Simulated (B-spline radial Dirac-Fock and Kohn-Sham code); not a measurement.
**Compton profile of Th⁶⁶⁺**

System: thorium as Th⁶⁶⁺ in the configuration [Ar] 3d6.

These are calculated numbers from a B-spline atomic structure program; the model is the impulse approximation on configuration-average Dirac-Fock orbitals. pz is in atomic units of momentum; subshell profiles are per electron, for a selection of subshells; open shells are spread over both j values by their weights.

```tsv
pz	J total	J 2s1/2	J 2p1/2	J 3p1/2	J 3d5/2
0	0.6283	0.0273	0.0132	0.0334	0.0242
0.91	0.6266	0.0273	0.0132	0.0334	0.0242
1.3	0.6249	0.0272	0.0132	0.0334	0.0242
1.9	0.6210	0.0270	0.0132	0.0334	0.0242
2.7	0.6137	0.0267	0.0132	0.0333	0.0242
3.9	0.5978	0.0261	0.0132	0.0330	0.0242
5.7	0.5637	0.0247	0.0132	0.0318	0.0241
8.2	0.4995	0.0222	0.0131	0.0281	0.0236
12	0.3854	0.0176	0.0128	0.0191	0.0212
17	0.2555	0.0115	0.0119	0.00804	0.0151
25	0.1362	0.00466	0.00958	0.00176	0.00604
36	0.06476	0.00120	0.00590	0.00134	0.00129
52	0.02601	0.000665	0.00243	0.000782	0.000144
75	0.009657	0.000555	0.000672	0.000226	1.00e-05
110	0.003188	0.000251	0.000129	4.18e-05	< 1e-6
```

J(0) = 0.6283. The 3p3/2 subshell gives the largest part, 23 %.

Mean momentum ⟨p⟩ by subshell (a.u.): 1s1/2 107, 2s1/2 38.2, 2p1/2 49.6, 2p3/2 40.5, 3s1/2 20.0, 3p1/2 23.6, 3p3/2 21.0, 3d3/2 25.0, 3d5/2 24.2.
